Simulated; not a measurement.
Cd4+, configuration [Kr] 4d7 5s1 (not the ground configuration).

All-electron calculation, scalar-relativistic Kohn-Sham, r2SCAN, spin-polarised, spherical densities, finite nucleus; open shells are filled with parallel spins first (spin-orbit coupling, left out, can overturn this in heavy ions); meta-GGA in the generalised Kohn-Sham scheme; Fermi nuclear charge, rms radius 4.6087 fm. Program: a radial shooting solver on a logarithmic mesh with Libxc functionals.

Energy parts (eV):
| part | energy |
|---|---|
| total | -152120.282 |
| kinetic | 158304.893 |
| electron-nucleus | -365139.279 |
| Hartree | 58871.622 |
| exchange-correlation | -4157.518 |

Orbitals (lengths in bohr, moments of r in powers of bohr; <r^-3> diverges for s and p1/2; r(90%) holds 90 % of the orbital's charge):
orbital  occ.  eigenvalue (eV)      <r>  <r^-3>  r(90%)      <r^4>
1s up       1        -26638.62  0.03040       -  0.0546  4.073e-06
1s down     1        -26638.58  0.03040       -  0.0546  4.073e-06
2s up       1        -4023.700   0.1316       -   0.203  0.0007177
2s down     1        -4022.592   0.1316       -   0.203  0.0007174
2p up       3        -3613.917   0.1149    4068   0.187  0.0005161
2p down     3        -3613.083   0.1149    4069   0.187  0.0005158
3s up       1        -806.5972   0.3574       -   0.526    0.03270
3s down     1        -806.2888   0.3574       -   0.526    0.03265
3p up       3        -671.2247   0.3564   739.8   0.536    0.03496
3p down     3        -670.7891   0.3564   738.9   0.536    0.03487
3d up       5        -460.0702   0.3345   100.9   0.528    0.03306
3d down     5        -459.1962   0.3344   100.8   0.528    0.03294
4s up       1        -170.3487   0.8696       -    1.26      1.077
4s down     1        -166.5190   0.8682       -    1.25      1.069
4p up       3        -129.6526   0.9379   129.3    1.37      1.533
4p down     3        -125.7141   0.9361   130.3    1.37      1.518
4d up       5         -69.7085    1.125   12.73    1.71      3.696
4d down     2         -65.6236    1.123   12.84    1.71      3.689
5s up       1         -47.4955    2.068       -    2.94      32.32
5s down     0         -43.4635    2.115       -    3.02      35.89

The highest occupied level is 5s up at -47.495 eV. Summed over all electrons, <r^2> = 25.45 bohr^2, which gives a Langevin (diamagnetic) susceptibility term of -20.2 x 10^-6 cm^3/mol. Spin moment in Bohr magnetons: 4. The spin density at the nucleus is 51.73 e/bohr^3 (1s 0.40, 2s -2.26, 3s 1.95, 4s -2.14, 5s 53.79). The density falls to 0.001 e/bohr^3 at r = 3.25 bohr.

The run behind this needed 0.3 s (wall time) on one thread (processor not recorded).
